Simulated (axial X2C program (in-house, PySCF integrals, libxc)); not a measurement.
Spin–orbit effects down a group: molecules with Ge (ions), PBE0

All values come from calculations with an axial X2C code built on PySCF integrals, spin-free (one-electron X2C) or two-component (2c: spin–orbit coupling with atomic mean-field Coulomb and Gaunt terms, which also bring small scalar terms), in Dyall basis sets with cores contracted in-house; open shells are unrestricted.

Basis sets: At dyall-cv3z, Br dyall-cv3z, Cl dyall-av3z, F dyall-av3z, Ge dyall-cv3z, I dyall-cv3z.

```tsv
molecule	spin-free state	Re (Å)	ωe (cm⁻¹)	De (eV)	2c state	Re 2c (Å)	ωe 2c (cm⁻¹)	De 2c (eV)
GeF⁺	M_S = 0, Λ = 0	1.672	805.0	5.64	Ω = 0	1.672	804.6	n/a
GeCl⁺	M_S = 0, Λ = 0	2.060	503.5	4.65	Ω = 0	2.061	503.2	n/a
GeBr⁺	M_S = 0, Λ = 0	2.198	368.9	4.31	Ω = 0	2.200	368.0	n/a
GeI⁺	M_S = 0, Λ = 0	2.399	303.1	3.94	Ω = 0	2.404	300.1	n/a
GeAt⁺	M_S = 0, Λ = 0	2.480	269.3	3.82	Ω = 0	2.511	250.7	n/a
```

Problem. Work out the shifts from the spin-free to the two-component result.

Solution. 

```json
{"molecule": "GeF⁺", "2c state": "Ω = 0", "ΔRe (Å)": "0.000", "Δωe (cm⁻¹)": "-0.4", "ΔDe (eV)": "n/a"}
{"molecule": "GeCl⁺", "2c state": "Ω = 0", "ΔRe (Å)": "0.001", "Δωe (cm⁻¹)": "-0.3", "ΔDe (eV)": "n/a"}
{"molecule": "GeBr⁺", "2c state": "Ω = 0", "ΔRe (Å)": "0.002", "Δωe (cm⁻¹)": "-0.9", "ΔDe (eV)": "n/a"}
{"molecule": "GeI⁺", "2c state": "Ω = 0", "ΔRe (Å)": "0.005", "Δωe (cm⁻¹)": "-3.0", "ΔDe (eV)": "n/a"}
{"molecule": "GeAt⁺", "2c state": "Ω = 0", "ΔRe (Å)": "0.031", "Δωe (cm⁻¹)": "-18.6", "ΔDe (eV)": "n/a"}
```

Shifts of one unit in the last digit are rounding.

Fragments in 2c: Ge+ + F, Ge+ + Cl, Br + Ge+, I + Ge+, At + Ge+. Each entry is the lowest single determinant of a limited PBE0 search at one distance. De goes to single-determinant-based atoms at the same level (for ions the charge split of lowest energy) and is withheld (n/a) where an atom does not fit its ground term or J level. Main or longest-lived isotopes. The functionals have no current term, which raises determinants with orbital currents.

Run times: 10 timed runs behind this (inputs of 2 atoms) took 2.7 to 11 s of wall time each (median 4.6 s), on one thread of Arm Neoverse V1 or Intel Xeon at 2.3 GHz (where recorded). Some hosts were shared, so the times are rough.
